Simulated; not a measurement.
A structure relaxed at PBE0-D4/def2-SVP, charge 0, singlet:

```csv
atom,x (Å),y (Å),z (Å)
Al1,0.799,0.097,0.458
N2,-1.184,-0.067,-0.192
C3,-1.492,-1.394,-0.728
C4,-1.555,1.010,-1.112
H5,-1.708,0.059,0.677
H6,-1.252,-2.158,0.023
H7,-0.867,-1.577,-1.613
H8,-2.553,-1.483,-1.018
H9,-2.619,0.955,-1.400
H10,-1.353,1.981,-0.642
H11,-0.940,0.933,-2.020
C12,1.815,-0.075,-1.239
H13,2.899,-0.047,-1.023
H14,1.631,0.744,-1.957
H15,1.641,-1.026,-1.773
C16,0.897,-1.431,1.727
H17,0.074,-1.445,2.465
H18,1.827,-1.363,2.319
H19,0.918,-2.422,1.240
C20,0.747,1.895,1.306
H21,-0.082,2.020,2.027
H22,0.686,2.733,0.589
H23,1.672,2.060,1.886
```

Task: Give its formula, name or SMILES.

Result: Al(NHMe2)Me3 (C₅H₁₆AlN).

Task: Summarise the bond lengths by kind (pairs closer than 1.2 times the sum of covalent radii, bridged metal pairs left out).

Result: 3 × Al–C 1.99 Å; 2 × C–N 1.46 Å; 1 × Al–N 2.09 Å; 15 × C–H 1.10 to 1.11 Å; 1 × H–N 1.02 Å.

The PBE0-D4/def2-SVP relaxation behind this (23 atoms in its input) took 11 s of wall time on one NVIDIA H100 GPU, with 2 threads of AMD EPYC 7R13. The host and GPU were shared, so the time is rough. The program was a development build.
